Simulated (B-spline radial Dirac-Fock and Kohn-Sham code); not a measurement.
# Photoabsorption cross section of Mt⁷⁺ by shell

System: meitnerium as Mt⁷⁺ in the configuration [Rn] 5f14 6d2 (predicted ground configuration).

The run's input, task.json:

```json
{"items": [{
  "Z": 109,
  "q": 7,
  "cfg": [[1, 0, 2], [2, 0, 2], [2, 1, 6], [3, 0, 2], [3, 1, 6], [3, 2, 10], [4, 0, 2], [4, 1, 6], [4, 2, 10], [4, 3, 14], [5, 0, 2], [5, 1, 6], [5, 2, 10], [5, 3, 14], [6, 0, 2], [6, 1, 6], [6, 2, 2]],
  "A": 277,
  "rrms": 6.0196,
  "do": ["binding", "quiet", "photo", "scan"],
  "hv": [26.5, 27.4, 32.6, 54.9, 72.7, 105.0, 158.0, 165.0, 168.0, 240.0, 703.0, 825.0, 3110.0, 3500.0, 4320.0, 4790.0, 5860.0, 7840.0, 23700.0, 38700.0, 51200.0, 57500.0, 102000.0, 132000.0]
}]}
```

Command: `python xray_run.py task.json out`

Calculated with a radial atomic solver, using Dirac-Hartree-Slater photoionisation with all multipoles and Dirac-Fock thresholds.

Computed thresholds (eV): K 177408.8, L1 35878.6, L2 34812.1, L3 25637.4, M1 9692.7, M2 9194.5, M3 6975.2, M4 6218.2, M5 5829.3, N1 2831.9, N2 2593.2, N3 1963.6, N4 1595.1, N5 1490.3, N6 1005.1, N7 975.4, O1 794.9, O2 689.3, O3 516.2, O4 361.2, O5 335.8, O6 152.6, O7 147.7, P1 215.5, P2 176.1, P3 138.5, P4 93.89, P5 90.69.

| photon energy (eV) | total (b) | K (%) | L (%) | M (%) | N (%) | O (%) | P (%) |
| --- | --- | --- | --- | --- | --- | --- | --- |
| 105 | 319200 | – | – | – | – | – | 100.0 |
| 158 | 2.227e+07 | – | – | – | – | 98.6 | 1.4 |
| 165 | 1.830e+07 | – | – | – | – | 98.5 | 1.5 |
| 168 | 1.675e+07 | – | – | – | – | 98.4 | 1.6 |
| 240 | 1.672e+06 | – | – | – | – | 79.3 | 20.7 |
| 703 | 1.074e+06 | – | – | – | – | 94.6 | 5.4 |
| 825 | 961600 | – | – | – | – | 95.1 | 4.9 |
| 3110 | 570000 | – | – | – | 81.6 | 17.3 | 1.2 |
| 3500 | 435300 | – | – | – | 81.2 | 17.6 | 1.2 |
| 4320 | 266700 | – | – | – | 80.4 | 18.1 | 1.4 |
| 4790 | 209200 | – | – | – | 80.1 | 18.4 | 1.5 |
| 5860 | 277500 | – | – | 53.3 | 37.2 | 8.7 | 0.8 |
| 7840 | 216600 | – | – | 70.5 | 23.3 | 5.7 | 0.6 |
| 23700 | 14570 | – | – | 72.5 | 21.0 | 5.6 | 0.9 |
| 38700 | 15220 | – | 72.7 | 19.8 | 5.7 | 1.6 | 0.3 |
| 51200 | 7591 | – | 73.4 | 19.2 | 5.5 | 1.5 | 0.3 |
| 57500 | 5664 | – | 73.6 | 19.1 | 5.5 | 1.5 | 0.3 |
| 102000 | 1301 | – | 74.1 | 18.7 | 5.4 | 1.5 | 0.3 |
| 132000 | 666.9 | – | 74.2 | 18.6 | 5.3 | 1.5 | 0.3 |

Run: 11 s of CPU time on 1 thread of Neoverse-N1 (shared host), peak memory 0.44 GiB.
